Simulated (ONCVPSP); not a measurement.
## Building the ONCV potential for Sb (Z = 51) (PBE, non-relativistic).

- Element: Sb
- Generator: ONCVPSP 4.0.1
- Type: optimised norm-conserving Vanderbilt (ONCV)
- Functional: PBE
- Relativity: non-relativistic
- Frozen core: [Kr]
- Valence charge: 15
- Reference configuration: 4d10 5s2 5p3
- Partial waves: 5s: rc 2.05 bohr, ncon 3, nbas 6, qcut 3.5 1/bohr, 2 projectors, debl 1.1 Ha; 5p: rc 1.85 bohr, ncon 4, nbas 7, qcut 4.2 1/bohr, 1 projector; 4d: rc 1.10 bohr, ncon 5, nbas 8, qcut 8.5 1/bohr, 3 projectors, debl 3.2 Ha
- Local potential: polynomial inside 1.00 bohr (lpopt 4, dvloc0 6 Ha)
- Core correction: Teter function fitted to the true core (icmod 2), fcfact 0.55

**Question.** Does the generator finish with these settings?

**Answer.** Yes, a potential is produced and its reference levels are reproduced.

**Question.** Estimate the cutoffs (Ha) at which the residual kinetic energy of the hardest occupied pseudo-wave falls to 1 and 0.1 mHa per electron.

**Answer.** 88 Ha and 164 Ha.

**Question.** What does a ghost test show?

**Answer.** Ghosts flagged at negative energy: s at -38.7 eV, d at -5552.1 eV, p at -2.73 eV; no localised positive-energy state flagged. A true bound ghost makes a file unfit for plane-wave use.

**Question.** Which valence shell sets the plane-wave cutoff?

**Answer.** 4d: 88 Ha for 1 mHa per electron, against 7 Ha for 5p.

Its largest configuration-test error is +38 meV (4d10 5s2 5p2). 2 of 4 tests not solved or not reliable.

Run time: the ONCVPSP run behind this took 4.4 s of wall time on one thread (processor not recorded).
